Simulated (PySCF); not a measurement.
Species: C₇H₇N₂ (doublet state).
Z-matrix (Å and degrees, GFN2-xTB geometry), rows numbered from 1:
```
N 
C   1  1.3051
C   2  1.4320  1  117.85
C   3  1.3701  2  120.78  1  -179.92
C   4  1.3918  3  120.70  2     0.09
C   5  1.4045  4  120.67  3     0.05
C   6  1.4721  5  121.61  4   179.91
N   7  1.2570  6  129.53  5     4.75
C   6  1.3793  5  119.20  4    -0.11
H   1  1.0184  2  113.70  3  -179.76
H   3  1.0779  2  117.22  1     0.15
H   4  1.0802  3  120.07  2  -179.84
H   5  1.0806  4  119.44  3   179.65
H   7  1.0880  6  114.82  5  -175.66
H   8  1.0193  7  115.69  6    -0.18
H   9  1.0826  2  118.38  1    -0.08
```

The hyperfine couplings belong to this conformer and change with its torsions.

The species is `[H]/N=C\c1cccc([NH])c1` [radical].

Computed, not measured: PySCF 2.14.0, UKS B3LYP, pcH-1 on C H N, non-relativistic, mean-field spin-orbit, GIAO. Geometry: GFN2-xTB, one conformer, isolated molecule. A GFN2-xTB geometry isn't a minimum of the functional, and hyperfine couplings can be far from their values at a DFT geometry. Stability of the SCF solution: not tested. ⟨S²⟩ is 0.792 where a pure state has 0.75.

(1) Break the g tensor into its mass correction, gauge correction and orbital-Zeeman/spin–orbit terms.

(2) At 94.012 GHz, how far is the centre of the isotropic spectrum from where a free electron (g = 2.002319) resonates?

(3) What are the electron Larmor frequencies g μB B/h along the three axes at 350 mT?

(4) In a frozen sample, at which fields do the three g values resonate at 9.5, 34, 94 and 263 GHz (hyperfine left aside), and which band first spreads them over more than twice a line width of 0.5 mT?

## Answers

(1) 
```json
{"Δg (ppm)": "relativistic mass correction", "1": "-180", "2": "-180", "3": "-180"}
{"Δg (ppm)": "gauge correction", "1": "-16", "2": "39", "3": "37"}
{"Δg (ppm)": "orbital Zeeman/spin–orbit", "1": "15", "2": "956", "3": "3074"}
{"Δg (ppm)": "total", "1": "-181", "2": "815", "3": "2931"}
```

So g = 2.00214, 2.00313, 2.00525 and g_iso = 2.00351; the tensor is rhombic: the two nearest values differ by 32 % of g3 − g1. Axes: g1 is normal to the molecular plane and g2 points within 2° of the C3–H11 bond.

(2) B = hν/(g μB) with μB/h = 13.99624 MHz/mT gives 3354.58 mT for the free electron and 3352.59 mT at g_iso, 1.99 mT lower.

(3) 9.8078, 9.8127, 9.8231 GHz for g1, g2 and g3, a range of 15.2 MHz.

(4) 
```json
{"band": "X", "GHz": "9.5", "B(g3) mT": "338.49", "B(g2) mT": "338.85", "B(g1) mT": "339.01", "spread mT": "0.53"}
{"band": "Q", "GHz": "34.0", "B(g3) mT": "1211.43", "B(g2) mT": "1212.71", "B(g1) mT": "1213.31", "spread mT": "1.88"}
{"band": "W", "GHz": "94.0", "B(g3) mT": "3349.25", "B(g2) mT": "3352.79", "B(g1) mT": "3354.46", "spread mT": "5.21"}
{"band": "J", "GHz": "263.0", "B(g3) mT": "9370.78", "B(g2) mT": "9380.68", "B(g1) mT": "9385.34", "spread mT": "14.57"}
```

The spread grows in proportion to the frequency. Q band is the first where it exceeds 1.0 mT.

Largest spin populations (Mulliken): N1 (+0.59), C5 (+0.36), C3 (+0.31) and C9 (+0.30). Four atoms exceed +0.15.

The HOMO–LUMO gaps are 4.36 eV among the α and 3.74 eV among the β orbitals.

Run time: the PySCF run behind this (16 atoms in its input) took 75 s (wall time) on one thread of Arm Neoverse V2, with a peak memory of 0.96 GiB. The host was shared with other jobs, which can slow a run.
